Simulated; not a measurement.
Species: the uranium ion U1.75+. Configuration: [Rn] 5f(up 1.5, down 1.5) 6d(up 0.5, down 0.5) 7s(up 0.25, down 0) (fractional occupations, a model configuration).

Method: scalar-relativistic Kohn-Sham, SCAN, spin-polarised, spherical densities, finite nucleus; meta-GGA in the generalised Kohn-Sham scheme; Fermi nuclear charge, rms radius 5.8571 fm; computed with a radial shooting solver on a logarithmic mesh with Libxc functionals.

Energy parts (hartree):
| part | energy |
|---|---|
| total | -27965.0365 |
| kinetic | 32844.2555 |
| electron-nucleus | -70709.3844 |
| Hartree | 10373.0387 |
| exchange-correlation | -472.9464 |

Orbitals (lengths in bohr, moments of r in powers of bohr):
| orbital | occ. | eigenvalue (hartree) | <1/r> | <r^2> |
|---|---|---|---|---|
| 1s up | 1 | -4265.019 | 122.6 | 0.0002620 |
| 1s down | 1 | -4265.018 | 122.6 | 0.0002620 |
| 2s up | 1 | -799.1771 | 28.92 | 0.003910 |
| 2s down | 1 | -799.1770 | 28.92 | 0.003910 |
| 2p up | 3 | -664.3096 | 24.16 | 0.003496 |
| 2p down | 3 | -664.3096 | 24.16 | 0.003496 |
| 3s up | 1 | -202.6892 | 10.67 | 0.02502 |
| 3s down | 1 | -202.6892 | 10.67 | 0.02502 |
| 3p up | 3 | -165.0835 | 9.325 | 0.02684 |
| 3p down | 3 | -165.0835 | 9.325 | 0.02684 |
| 3d up | 5 | -132.2650 | 8.643 | 0.02239 |
| 3d down | 5 | -132.2650 | 8.643 | 0.02239 |
| 4s up | 1 | -52.26644 | 4.648 | 0.1156 |
| 4s down | 1 | -52.26643 | 4.648 | 0.1156 |
| 4p up | 3 | -39.93322 | 4.097 | 0.1347 |
| 4p down | 3 | -39.93320 | 4.097 | 0.1347 |
| 4d up | 5 | -27.43130 | 3.699 | 0.1473 |
| 4d down | 5 | -27.43124 | 3.699 | 0.1473 |
| 4f up | 7 | -14.22798 | 3.352 | 0.1473 |
| 4f down | 7 | -14.22788 | 3.352 | 0.1473 |
| 5s down | 1 | -11.95045 | 2.087 | 0.4989 |
| 5s up | 1 | -11.94962 | 2.087 | 0.4988 |
| 5p down | 3 | -8.15095 | 1.805 | 0.6331 |
| 5p up | 3 | -8.15008 | 1.805 | 0.6331 |
| 5d down | 5 | -4.10283 | 1.497 | 0.8865 |
| 5d up | 5 | -4.10260 | 1.497 | 0.8861 |
| 6s down | 1 | -2.19684 | 0.8910 | 2.434 |
| 6s up | 1 | -2.18942 | 0.8927 | 2.428 |
| 6p down | 3 | -1.28394 | 0.7125 | 3.670 |
| 6p up | 3 | -1.27837 | 0.7103 | 3.703 |
| 5f up | 1.5 | -0.52761 | 0.9185 | 2.646 |
| 5f down | 1.5 | -0.52420 | 0.9215 | 2.618 |
| 7s up | 0.25 | -0.49384 | 0.3568 | 14.04 |
| 6d up | 0.5 | -0.46052 | 0.4541 | 8.896 |
| 6d down | 0.5 | -0.45073 | 0.4587 | 8.799 |

The highest occupied level is 6d down at -12.265 eV. Summed over all electrons, <r^2> = 65.93 bohr^2, which gives a Langevin (diamagnetic) susceptibility term of -52.2 x 10^-6 cm^3/mol. The spin density at the nucleus is 62.57 e/bohr^3 (1s 0.19, 2s 0.06, 3s 0.13, 4s 0.09, 5s 0.86, 6s 6.52, 7s 54.73). The electron density at the nucleus is 6.763e+06 e/bohr^3 (large components only). Spin moment in Bohr magnetons: 0.25.

Empty levels of this run are not shown, since the potential may be unsettled where no density lies.

The run behind this needed 0.42 s on one thread (processor not recorded).
